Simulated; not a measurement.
Results of a calculation; reference values are marked as such.
Au V, configuration [Xe] 4f14 5d6.5 6d0.5 (fractional occupations, a model configuration).

Level of theory: Dirac Kohn-Sham, LDA (Slater exchange, Perdew-Wang correlation), spin-unpolarised, spherical densities, point nucleus; open shells fill j = l - 1/2 first (a radial shooting solver on a logarithmic mesh with Libxc functionals).

Energy parts (eV):
| part | energy |
|---|---|
| total | -517909.85 |
| kinetic | 595106.83 |
| electron-nucleus | -1300821.16 |
| Hartree | 197405.13 |
| exchange-correlation | -9600.65 |

Orbitals (lengths in bohr, moments of r in powers of bohr; r(90%) holds 90 % of the orbital's charge):
| orbital | occ. | eigenvalue (eV) | r(90%) | small-component weight |
|---|---|---|---|---|
| 1s1/2 | 2 | -80648.81 | 0.0308 | 9.00e-02 |
| 2s1/2 | 2 | -14266.62 | 0.110 | 2.06e-02 |
| 2p1/2 | 2 | -13685.66 | 0.0967 | 2.07e-02 |
| 2p3/2 | 4 | -11851.72 | 0.108 | 1.84e-02 |
| 3s1/2 | 2 | -3410.025 | 0.270 | 6.88e-03 |
| 3p1/2 | 2 | -3148.596 | 0.262 | 6.83e-03 |
| 3p3/2 | 4 | -2743.966 | 0.283 | 6.16e-03 |
| 3d3/2 | 4 | -2309.058 | 0.257 | 6.05e-03 |
| 3d5/2 | 6 | -2222.034 | 0.263 | 5.87e-03 |
| 4s1/2 | 2 | -783.8579 | 0.585 | 2.34e-03 |
| 4p1/2 | 2 | -672.4387 | 0.595 | 2.24e-03 |
| 4p3/2 | 4 | -575.1351 | 0.644 | 1.98e-03 |
| 4d3/2 | 4 | -392.6364 | 0.675 | 1.78e-03 |
| 4d5/2 | 6 | -374.5134 | 0.692 | 1.72e-03 |
| 5s1/2 | 2 | -164.2621 | 1.31 | 6.00e-04 |
| 4f5/2 | 6 | -140.1311 | 0.794 | 1.34e-03 |
| 4f7/2 | 8 | -136.3068 | 0.805 | 1.32e-03 |
| 5p1/2 | 2 | -127.5720 | 1.43 | 5.19e-04 |
| 5p3/2 | 4 | -110.2723 | 1.56 | 4.44e-04 |
| 5d3/2 | 4 | -59.5698 | 2.01 | 2.83e-04 |
| 5d5/2 | 2.5 | -57.5048 | 2.06 | 2.68e-04 |
| 6d3/2 | 0.5 | -22.9096 | 4.86 | 5.98e-05 |
| 6d5/2 | 0 | -22.5474 | 4.93 | 5.85e-05 |

The highest occupied level is 6d3/2 at -22.910 eV. Summed over all electrons, <r^2> = 38.62 bohr^2, which gives a Langevin (diamagnetic) susceptibility term of -30.6 x 10^-6 cm^3/mol.

Cost: the calculation behind this took 0.25 s (wall time) on one thread (processor not recorded).
